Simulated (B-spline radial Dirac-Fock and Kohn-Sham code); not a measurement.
## Auger decay of the K hole in Am

System: neutral americium, configuration [Rn] 5f9 (an excited configuration).

Model: one-electron (LDA, Dirac) transition rates at Dirac-Fock energies. Program: a radial finite-basis atomic code. Kinetic energies are configuration averages from the vacuum level; the two-hole energies are estimated from single-hole states. The rates lack the Breit term, which in heavy atoms raises K-L1L1 and K-L1L2.

| transition | kinetic energy (eV) | width (meV) | share (%) |
| --- | --- | --- | --- |
| K-L1L1 | 77031.3 | 225 | 10.3 |
| K-L1L2 | 77896.9 | 366 | 16.8 |
| K-L2L2 | 78651.8 | 22.2 | 1.0 |
| K-L1L3 | 82381.9 | 181 | 8.3 |
| K-L2L3 | 83176.6 | 392 | 18.0 |
| K-L3L3 | 87653.0 | 120 | 5.5 |
| K-L1M1 | 94911.0 | 92.8 | 4.3 |
| K-L1M2 | 95281.7 | 86.2 | 4.0 |
| K-L2M1 | 95760.1 | 60.6 | 2.8 |
| K-L1M3 | 96343.0 | 45.4 | 2.1 |
| K-L2M3 | 97197.4 | 83.0 | 3.8 |
| K-L1N1 | 99492.9 | 24.9 | 1.1 |
| K-L1N2 | 99667.5 | 23.2 | 1.1 |
| K-L3M1 | 100207.9 | 28.7 | 1.3 |
| K-L3M2 | 100584.2 | 70.3 | 3.2 |
| K-L3M3 | 101649.3 | 50.9 | 2.3 |

The listed channels hold 86 % of the non-radiative rate. Summed by principal shells, of 2.17 eV in all: KLL 60.1 %, KLM 26.1 %, KLN 6.9 %, KMM 2.7 %, KLO 1.7 %, KMN 1.4 %.

Values without a named source are computed, but for edge energies of neutral atoms, which are taken from tables.
